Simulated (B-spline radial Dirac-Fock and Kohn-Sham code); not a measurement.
Model: Dirac-Fock orbitals of the configuration average with a finite nucleus. Program: a radial finite-basis atomic code.

**Question.** This computed X-ray form factor belongs to an atom or ion in its tabulated ground configuration. Which?

| sin θ/λ (Å⁻¹) | f₀ |
| --- | --- |
| 0.35 | 0.887 |
| 0.45 | 0.613 |
| 0.5 | 0.509 |
| 0.8 | 0.177 |
| 1.1 | 0.072 |
| 1.2 | 0.055 |
| 2 | 0.010 |
| 2.5 | 0.004 |
| 3 | 0.002 |

**Answer.** He, with 2 electrons in 1s2. f₀ tends to the number of electrons as s goes to zero, which the first rows give only roughly, and the rate of fall reflects the nuclear charge, 2.

**Question.** This computed X-ray form factor belongs to an atom or ion in its tabulated ground configuration. Which?

```tsv
sin θ/λ (Å⁻¹)	f₀
0.05	14.998
0.1	14.993
0.27	14.952
0.75	14.640
1.6	13.485
3.41	9.997
4.4	8.365
5.66	6.876
7.29	5.611
```

**Answer.** Hs⁹³⁺, with 15 electrons in [Ne] 3s2 3p3. f₀ tends to the number of electrons as s goes to zero, which the first rows give only roughly, and the rate of fall reflects the nuclear charge, 108.
